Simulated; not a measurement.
CH₆AlAsS, 10 atoms. Total charge 0; spin multiplicity 1. Correlated methods include outer-core shells of As, which these sets cover unevenly. Scalar relativity is left out up to krypton. The bonds changed during the relaxation, so this is another structure than the one it started from. All runs use 4 threads of an Arm Neoverse V2 on a shared host. Correlated methods freeze the cores.

Question: How many basis functions does each run have, and how long does it take? RKS ωB97M-V/def2-QZVPP energy; RKS PBE0-D4/def2-TZVP frequencies; RKS SPW92 (LDA)/def2-TZVPP energy; RKS ωB97M-V/def2-SVP energy; RKS r2SCAN0-D4/def2-TZVPP energy; direct RPA on PBE orbitals/def2-TZVPP energy; RHF-CCSD(T)/def2-SVP energy; RHF-MP2/def2-QZVPP energy; RKS PBE0-D4/def2-TZVP relaxation (6 steps); RKS PBE-D4/def2-TZVPP energy and forces; RKS CAM-B3LYP-D4/def2-TZVPP energy; RHF-CCSD(T)/def2-TZVPP energy. (An estimate is asked.)

Answer: Computed: Other jobs shared the machine, so times are rough.

| level | job | functions | wall time | peak host memory (GiB) |
| --- | --- | --- | --- | --- |
| RKS SPW92 (LDA)/def2-TZVPP | energy | 247 | 1.5 s | 0.35 |
| RKS PBE-D4/def2-TZVPP | energy and forces | 247 | 3 s | 0.35 |
| RKS CAM-B3LYP-D4/def2-TZVPP | energy | 247 | 4.5 s | 0.84 |
| RHF-CCSD(T)/def2-SVP | energy | 112 | 6 s | 0.49 |
| direct RPA on PBE orbitals/def2-TZVPP | energy | 247 | 6 s | 0.57 |
| RKS ωB97M-V/def2-SVP | energy | 112 | 6.5 s | 0.45 |
| RKS r2SCAN0-D4/def2-TZVPP | energy | 247 | 7 s | 0.78 |
| RKS ωB97M-V/def2-QZVPP | energy | 466 | 26 s | 2.4 |
| RHF-MP2/def2-QZVPP | energy | 466 | 27 s | 2.9 |
| RKS PBE0-D4/def2-TZVP | relaxation (6 steps) | 189 | 29 s | 0.59 |
| RHF-CCSD(T)/def2-TZVPP | energy | 247 | 2.6 min | 4.7 |
| RKS PBE0-D4/def2-TZVP | frequencies | 189 | 3 min | 0.61 |
